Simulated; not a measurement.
Reactions of `[SiH3][GeH2][SiH3]`.

Program: an electronic-structure code. Geometries: PBE0-D4/def2-TZVP. ΔE: electronic, gas phase. CCSD(T)/CBS adds triple-zeta CCSD(T) − MP2 to the extrapolated MP2 energy (def2 sets, frozen cores). This one scheme is used for every species. Elements past krypton have def2 core potentials. For Ge, In outer-core shells are correlated without core-valence functions, which leaves a few kJ/mol of doubt a bond. Scalar relativity is left out up to krypton. One conformer a species, not always the lowest.

```
                                                                                   reaction  MP2/CBS(def2) (eV)  HF/CBS(def2) (eV)  CCSD(T)/CBS(def2) (eV)
              `[SiH3][GeH2][SiH3]` + `FCOBO[SiH3]` → `[SiH3][O][GeH2][SiH3]` + `FCOB[SiH3]`                1.68               1.61                    1.64
                              `[SiH3][GeH2][SiH3]` + `O=CO` → `O=CO[SiH3]` + `[SiH3][GeH3]`               -0.61              -0.83                   -0.58
`[SiH3][GeH2][SiH3]` + `O[Si](F)(Cl)O[SiH3]` → `F[Si](Cl)(O[SiH3])O[SiH3]` + `[SiH3][GeH3]`               -0.89              -1.21                   -0.87
                                `[SiH3][GeH2][SiH3]` + `OBF` → `FBO[SiH3]` + `[SiH3][GeH3]`               -0.66              -0.96                   -0.63
                  `[SiH3][GeH2][SiH3]` + `BCC(C)=S` → `CC([SiH3])=S` + `B[CH2][GeH2][SiH3]`                0.00               0.27                    0.05
                     `[SiH3][GeH2][SiH3]` + difluoromethane → `F[CH](F)[GeH2][SiH3]` + SiH₄                0.64               0.62                    0.63
     `[SiH3][GeH2][SiH3]` + `[OH][In]([F])[SH]` → `[F][In]([SH])[O][SiH3]` + `[SiH3][GeH3]`               -0.82              -1.15                   -0.79
                                `[SiH3][GeH2][SiH3]` + `OCS` → `[SiH3]OCS` + `[SiH3][GeH3]`               -0.70              -0.93                   -0.66
```

Largest T1 diagnostic: 0.016, for `O=CO`.

Wall times of runs on species here (5 to 13 atoms): PBE0-D4/def2-TZVP relaxation (21 runs), 2 s to 4.3 min each on 2 to 4 threads, plus one NVIDIA H100 GPU for 3 of the runs; PBE0-D4/def2-TZVP vibrational analysis (14 runs), 7 s to 4.4 min each on 2 to 4 threads. They ran on various AMD EPYC, Arm Neoverse and Intel Xeon processors (where recorded). Some hosts and some GPUs were shared with other jobs. The program was a development build.
